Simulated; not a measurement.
All-electron atom: Fl0.9+ in [He] 2s1.1 2p6 3s2 3p6 3d10 4s2 4p6 4d10 4f14 5s2 5p6 5d10 5f14 6s2 6p6 6d10 7s2 7p2 (fractional occupations, a model configuration). All-electron calculation, scalar-relativistic Kohn-Sham, r2SCAN, spin-unpolarised, spherical densities, finite nucleus; meta-GGA in the generalised Kohn-Sham scheme; Fermi nuclear charge, rms radius 6.1 fm (estimated from 0.836 A^(1/3) + 0.57 fm). Program: a radial shooting solver on a logarithmic mesh with Libxc functionals.

Unscreened Slater integrals over Kohn-Sham orbitals (hartree).

integral,value
"F0(7p,7p)",0.29752
"F2(7p,7p)",0.16153
"F0(7p,7s)",0.34333
"G1(7p,7s)",0.16914
"F0(7p,6d)",0.36446
"F2(7p,6d)",0.12324
"G1(7p,6d)",0.052390
"G3(7p,6d)",0.042619
"F0(7p,6p)",0.37615
"F2(7p,6p)",0.089385
"G0(7p,6p)",0.013508
"G2(7p,6p)",0.018903
"F0(7s,7s)",0.43621
"F0(7s,6d)",0.49467
"G2(7s,6d)",0.16064
"F0(7s,6p)",0.52647
"G1(7s,6p)",0.063250
"F0(6d,6d)",0.61461
"F2(6d,6d)",0.32915
"F4(6d,6d)",0.22229
"F0(6d,6p)",0.69401
"F2(6d,6p)",0.34914
"G1(6d,6p)",0.39949
"G3(6d,6p)",0.25296
"F0(6p,6p)",0.82738
"F2(6p,6p)",0.45392

Derived for the open shells (J is the average intra-shell exchange parameter used in DFT+U). 7p: J = F2/5 = 0.03231 hartree.

Run time: the run behind this took 0.18 s of wall time on one thread (processor not recorded).
